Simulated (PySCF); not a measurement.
Run record for `C#C[BH-]1[PH2+][BH2-][PH2+]1`: PBE0/def2-SVPD, energy threshold 1e-06 Eh, level shift 0.3 Eh, TDA, 12 singlets.

Method: TDA PBE0/def2-SVPD, vertical, gas phase, core orbitals frozen in the response (PySCF 2.14.0, density-fitted response routines). Geometry: GFN2-xTB. The command runs a driver script over a list of jobs; the input below is this job's line of settings and its coordinates in Å.

Command:
```bash
OMP_NUM_THREADS=1 python probes_run.py task.json out
```

Input:
```
{"job": {"kind": "uv", "xc": "PBE0", "basis": "def2-SVPD", "nstates": 12, "ntriplets": 2, "tda": true, "scf": {"conv": 1e-06, "level_shift": 0.3}}, "charge": 0, "multiplicity": 1}
C      3.055006    -0.856405     0.355308
C      1.976054    -0.469216    -0.006412
B      0.591332     0.018262    -0.449951
P     -0.237255     1.396949     0.687794
B     -1.958875     0.477372     0.604663
P     -0.929425    -1.105699     0.105577
H      4.002891    -1.194100     0.661150
H      0.473315     0.317320    -1.595843
H     -0.093848     2.759894     0.441074
H      0.311127     1.414591     1.964031
H     -2.568553     0.410198     1.614526
H     -2.565582     0.865014    -0.340086
H     -0.610453    -1.913136     1.190162
H     -1.446413    -2.121517    -0.694111
```

Output:
```
final grid: 111664 points
cycle   1  E = -812.5904092387  dE =  6.960e-01  |g| = 3.745e-01  |ddm| = 9.322e+00
cycle   2  E = -812.6410266321  dE = -5.062e-02  |g| = 1.479e-01  |ddm| = 1.498e+00
cycle   3  E = -812.6481133287  dE = -7.087e-03  |g| = 4.256e-02  |ddm| = 7.470e-01
cycle   4  E = -812.6488040218  dE = -6.907e-04  |g| = 2.640e-02  |ddm| = 2.827e-01
cycle   5  E = -812.6490480478  dE = -2.440e-04  |g| = 6.642e-03  |ddm| = 8.802e-02
cycle   6  E = -812.6490833557  dE = -3.531e-05  |g| = 2.898e-03  |ddm| = 3.821e-02
cycle   7  E = -812.6490917301  dE = -8.374e-06  |g| = 1.332e-03  |ddm| = 1.532e-02
cycle   8  E = -812.6490937698  dE = -2.040e-06  |g| = 6.166e-04  |ddm| = 8.559e-03
cycle   9  E = -812.6490942615  dE = -4.916e-07  |g| = 3.177e-04  |ddm| = 3.979e-03
level shift removed, Fock matrix diagonalised once more
converged SCF energy = -812.6490942615

Static polarisability (au): isotropic 102.875, principal 79.915 103.590 125.121

Singlet excitations
state   eV       nm        f      main configurations
  1   5.6990    217.6   0.00226   H->L 0.97
  2   5.7734    214.8   0.00563   H-1->L 0.83, H->L+2 0.09
  3   5.8465    212.1   0.00117   H->L+2 0.76, H-1->L 0.12
  4   5.9521    208.3   0.00199   H->L+1 0.79, H-1->L+2 0.16
  5   6.0750    204.1   0.00990   H-1->L+1 0.86
  6   6.4460    192.3   0.03486   H->L+3 0.42, H-1->L+2 0.28, H->L+1 0.12
  7   6.6471    186.5   0.00760   H-1->L+3 0.85
  8   6.6999    185.1   0.06636   H->L+3 0.55, H-1->L+2 0.19
  9   6.9124    179.4   0.00248   H-2->L 0.92
 10   7.0470    175.9   0.01033   H-1->L+6 0.40, H-1->L+5 0.25, H-1->L+3 0.12
 11   7.1640    173.1   0.00215   H->L+4 0.81
 12   7.3158    169.5   0.01301   H-3->L 0.68, H-2->L+2 0.16

Triplet excitations (Tamm-Dancoff, eV): 4.9524 5.3048
```

H and L stand for HOMO and LUMO; the number after each pair is its weight.

Q: Which computed singlet has the largest oscillator strength, and what do all of them sum to?

A: State 8 at 6.70 eV (185 nm), f = 0.066; the 12 states sum to 0.158.

Q: Give the mean polarisability as a volume in Å³, and the ratio of the largest to the smallest principal value.

A: 102.875 au × 0.148185 = 15.24 Å³; 125.121/79.915 = 1.57.

In short: SCF converged in 9 cycles with 192 basis and 748 fitting functions; HOMO -7.25 eV, LUMO -0.50 eV; lowest singlet 5.70 eV; lowest triplet 4.95 eV (Tamm–Dancoff); mean polarisability 102.9 au.

The run took 24 s on Arm Neoverse V1, one thread, shared host, and the process peaked at 0.75 GiB of memory.

One conformer stands for the species.
